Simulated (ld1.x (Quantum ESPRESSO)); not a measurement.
## Configuration tests for osmium (Os) (TM)

Os, norm-conserving Troullier–Martins (Kleinman–Bylander form), made with ld1.x (Quantum ESPRESSO) 7.5 (PBE, scalar-relativistic). Core [Kr] 4d10 4f14 5s2, reference 5p6 5d6 6s1 6p1. Waves: 5p (bound): rc 1.70 bohr; 5d (bound): rc 1.60 bohr; 6s (bound): rc 2.15 bohr. Local part: the s channel. Core correction: none.

Occupied shells without a wave of their own: 6p. They enter only through the test configuration that unscreens the potential.

Energies are relative to the spin-unpolarised reference configuration 5p6 5d6 6s1 6p1; without spin polarisation the order of configurations can differ from experiment.

| valence configuration | charge | ΔE all-electron (eV) | error AE − PS (meV) |
| --- | --- | --- | --- |
| 5p6 5d6 6s2 6p0 | 0 | -5.057 | +376 |
| 5p6 5d6 6s1 6p0 | +1 | 4.519 | +820 |
| 5p6 5d6 6s0 6p0 | +2 | 21.434 | +1317 |
| 5p6 5d4 6s0 6p0 | +4 | 91.759 | +2658 |
| 5p5 5d6 6s2 6p0 | +1 | 51.859 | +654 |
| 5p6 5d5 6s2 6p1 | 0 | 1.047 | -55 |
| 5p6 5d5 6s0 6p0 | +3 | 50.281 | +2013 |

Levels in the configuration 5p6 5d5 6s0 6p0:

```csv
level,all-electron (eV),pseudo (eV)
5p,-81.280,-80.605
5d,-34.984,-34.300
```

These tests converged, but a pseudo level misses the all-electron one widely, so the file describes the atom poorly there or has found another state: 5p6 5d4 6s0 6p0: empty 6p by 3.2 eV; 5p6 5d5 6s0 6p0: empty 6p by 2.4 eV. ld1.x printed “convergence not achieved” for 2 of the counted tests; their residual had stalled under 1e-8, short of the target of 1e-14. The 6p level has no wave, so the channel is fitted at the deeper level alone: the likely source of the large errors.

The potential misses its own reference levels by up to 0.5 eV.

Time and hardware: the calculation behind this took 3.3 s on one thread (processor not recorded).
